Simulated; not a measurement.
`C[B](C)[InH2]` + dimethylamine → `C[N](C)[InH2]` + `CBC`  (cleavage of the In–B bond)

Program: an electronic-structure code. Geometries: PBE0-D4/def2-TZVP. ΔE: electronic, gas phase. CCSD(T)/CBS is the MP2 limit (def2-TZVPP, def2-QZVPP) plus CCSD(T) − MP2 in def2-TZVPP, frozen cores. DFT in def2-TZVPP. HSE06 is defined as in plane-wave codes. def2 core potentials past Kr. For In outer-core shells are correlated without core-valence functions, which leaves a few kJ/mol of doubt a bond.

`C[B](C)[InH2]`:

Z-matrix (Å, degrees):
```
C
B 1 1.563
H 1 1.092 2 116.6
H 1 1.103 2 104.3 3 116.2
H 1 1.096 2 113.7 3 -128.8
C 2 1.563 1 118.9 3 151.6
In 2 2.266 1 120.6 3 -28.4
H 6 1.096 2 113.7 1 22.8
H 6 1.092 2 116.7 1 151.6
H 6 1.103 2 104.3 1 -92.1
H 7 1.740 2 123.9 1 -85.3
H 7 1.740 2 123.9 1 94.7
```

`CNC`:

Z-matrix (Å, degrees):
```
C
N 1 1.445
H 1 1.094 2 109.4
H 1 1.092 2 110.0 3 117.9
H 1 1.104 2 114.0 3 -120.2
C 2 1.445 1 112.8 3 65.3
H 2 1.011 1 109.8 3 -171.9
H 6 1.104 2 114.0 1 54.9
H 6 1.094 2 109.4 1 -65.3
H 6 1.092 2 110.0 1 176.8
```

`C[N](C)[InH2]`:

Cartesian coordinates in Å:
```
C 1.264 0.414 0.506
N -0.011 0.010 -0.022
C -0.626 -1.025 0.764
In -0.844 0.808 -1.679
H 1.713 1.199 -0.108
H 1.177 0.802 1.533
H 1.976 -0.426 0.544
H -0.799 -0.701 1.802
H -1.592 -1.316 0.343
H 0.002 -1.928 0.813
H 0.107 2.024 -2.417
H -2.368 0.139 -2.079
```

`CBC`:

Z-matrix (Å, degrees):
```
C
B 1 1.558
H 1 1.093 2 113.7
H 1 1.102 2 105.5 3 114.6
H 1 1.092 2 115.1 3 -128.0
C 2 1.557 1 123.5 3 143.0
H 2 1.204 1 118.3 3 -36.9
H 6 1.102 2 105.4 1 -101.6
H 6 1.093 2 113.8 1 143.8
H 6 1.093 2 115.0 1 15.7
```

```
        species  HSE06-D4 energy (Eh)
`C[B](C)[InH2]`            -295.86853
          `CNC`            -135.04477
`C[N](C)[InH2]`            -325.75955
          `CBC`            -105.16423
```

Problem. Work out ΔE.

Solution. ΔE = (-325.75955) + (-105.16423) − (-295.86853) − (-135.04477) = -0.01048 Eh = -27.5 kJ/mol. CCSD(T)/CBS gives -41.4 kJ/mol.

Largest T1 diagnostic among the species: 0.017.

From r2SCAN to r2SCAN0 (25 % exact exchange), in def2-TZVPP and without D4, ΔE moves by +4.9 kJ/mol. Leaving LDA and LC-ωPBE aside and taking each functional with its dispersion term where it has one, the values, not all of them listed here, spread over 13.6 kJ/mol, from BLYP-D4 to HSE06-D4. LDA lies −4.8 kJ/mol from PBE without D4.

Wall times of runs on species here (10 to 12 atoms): BLYP-D4/def2-TZVPP single point (4 runs), 1.2 to 2.1 s each on 2 to 4 threads; LC-wPBE/def2-TZVPP single point (2 runs), 1.6 to 2.3 s each on 4 threads; HSE06-D4/def2-TZVPP single point, 4.8 s on 2 threads; MP2/def2-QZVPP single point (4 runs), 12 to 23 s each on 2 to 4 threads; CCSD(T)/def2-TZVPP single point (4 runs), 26 s to 2.9 min each on 2 to 4 threads; PBE0-D4/def2-TZVP vibrational analysis (4 runs), 67 s to 2.3 min each on 2 to 4 threads. The processor was Intel Xeon Platinum 8581C (where recorded). Some hosts were shared with other jobs. The program was a development build.
